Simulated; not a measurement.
Born–Oppenheimer molecular dynamics of BFHInO (5 atoms, charge 0, multiplicity 1). It starts from a relaxed structure.

These are results of RKS PBE-D4/def2-SVP, not measurements.

```json
{
 "ensemble": "NVT, Langevin thermostat",
 "time step": "0.5 fs",
 "steps asked": "266",
 "set temperature": "300 K",
 "friction": "0.02 /fs",
 "seed": "532515"
}
```

First frame:

```xyz
5
Properties=species:S:1:pos:R:3
F -1.289 0.045 -0.441
In 0.219 -2.043 1.210
B 0.000 0.521 -0.317
O 0.896 -0.194 0.357
H 0.223 1.597 -0.851
```

(1) What does the run give?

(2) What happens to the structure?

(3) How do temperature and energy run in time?

Results:

(1) All steps were run.

```json
{
  "steps done": "266",
  "time covered": "133 fs",
  "mean temperature over the second half": "336 K",
  "spread of the potential energy over the second half": "4.9 meV per atom",
  "mean potential energy of the second half above the start": "17.3 meV per atom"
}
```

The mean temperature of the second half is 12 % above the set value. A run of 0.13 ps of so small a system gives no equilibrium averages.

(2) The same pairs are bonded in the first frame and the last. Pairs count as bonded within 1.25 times the sum of covalent radii (0.12 Å more for H–H). Another seed would give other details.

(3) 
| time (fs) | T (K) | potential energy less start (eV) |
| --- | --- | --- |
| 0.0 | 240 | 0.000 |
| 11.0 | 135 | 0.033 |
| 22.0 | 218 | 0.044 |
| 33.0 | 185 | 0.023 |
| 44.0 | 208 | 0.081 |
| 55.0 | 253 | 0.064 |
| 66.0 | 328 | 0.116 |
| 77.0 | 352 | 0.107 |
| 88.0 | 317 | 0.083 |
| 99.0 | 350 | 0.077 |
| 110.0 | 298 | 0.120 |
| 121.0 | 363 | 0.058 |
| 132.0 | 306 | 0.094 |

Run time: 6.9 min on 2 threads of Arm Neoverse N1, with other jobs on the host, peak memory 0.12 GiB.
